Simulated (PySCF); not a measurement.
hafnium atom (Hf), triplet (core potentials on Hf).

The PySCF input:
```python
from pyscf import gto, scf, dft

mol = gto.Mole()
mol.atom = '''
    Hf    0.00000000    0.00000000    0.00000000
'''
mol.basis = 'def2-svp'
mol.ecp = {'Hf': 'def2-svp'}
mol.spin = 2
mol.verbose = 4
mol.build()

mf = dft.UKS(mol)
mf.xc = 'tpss'
mf.kernel()
```

Question: What number of basis functions does TPSS/def2-SVP (PySCF) give?

Answer: 32

Question: Give the total energy at the level TPSS/def2-SVP.

Answer: -47.850676 Ha

Question: What is the computed HOMO energy (TPSS/def2-SVP)?

Answer: -3.51 eV

These values belong to the state on which the SCF converged, which isn't shown to be the lowest.
